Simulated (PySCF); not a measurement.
A series of related compounds: `InChI=1S/C5H7N3O/c1-4(9)5-3-8(2)7-6-5/h3H,1-2H3`; `CC(=O)C1=CN([SiH](C)C)N=N1`, C6H11N3OSi; `C=Cn1nnc(C(C)=O)c1[SiH3]`, C6H9N3OSi; SMILES n1(C=C)cc(C(C)=O)nn1, C6H7N3O; SMILES CC(=O)c1cn([SiH3])nn1, C4H7N3OSi; `n1n(CC)cc(C(C)=O)n1`, C6H9N3O.

Rapidly exchanging positions averaged, a single conformation, gas phase, relativity neglected. GIAO PBE0/pcSseg-1 shieldings; GFN2-xTB geometry; PySCF 2.14.0 with density-fitted response routines.

Referencing at the same level of theory: H2O for 17O (336.08 ppm).

How does the 17O shift change along the series?

## Answers


```csv
compound,change,δ (ppm),HOMO–LUMO gap (eV)
CC(=O)c1cn(C)nn1,vinyl replaced by CH3,638.1,6.10
CC(=O)c1cn([SiH](C)C)nn1,vinyl replaced by SiHMe2,637.6,6.12
C=Cn1nnc(C(C)=O)c1[SiH3],H replaced by SiH3,600.5,5.76
C=Cn1cc(C(C)=O)nn1,base,639.7,5.80
CC(=O)c1cn([SiH3])nn1,vinyl replaced by SiH3,641.9,6.03
CCn1cc(C(C)=O)nn1,vinyl replaced by C2H5,636.7,6.11
```

Cost: 6 timed runs behind this (PBE0/pcSseg-1 NMR shielding; inputs of 16 to 22 atoms) took 26 to 95 s of wall time each (median 46 s), on one thread of various AMD EPYC and Arm Neoverse processors (where recorded). Some hosts were shared with other jobs, which can slow a run.
